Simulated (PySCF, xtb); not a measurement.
Si(Cl)2(I)(Me) (CH₃Cl₂ISi), SMILES [Si](Cl)(Cl)(I)C.

Harmonic wavenumbers (cm⁻¹) from GFN2-xTB (xtb) at its own minimum, in rising order: 103, 113, 113, 154, 164, 170, 343, 483, 518, 757, 838, 842, 1376, 1461, 1463, 3036, 3040, 3045.

Task: What does PySCF 2.14.0 with B3LYP-D3(BJ)/def2-SVP give at its own minimum? (Estimate from the structure and the level; the computed values follow.)

Result: 119, 130, 174, 174, 199, 202, 339, 511, 576, 741, 810, 817, 1272, 1421, 1424, 3039, 3141, 3147. Paired by order, the mean absolute difference is 41 cm⁻¹ and the zero-point energies are 25.8 and 26.1 kcal/mol.
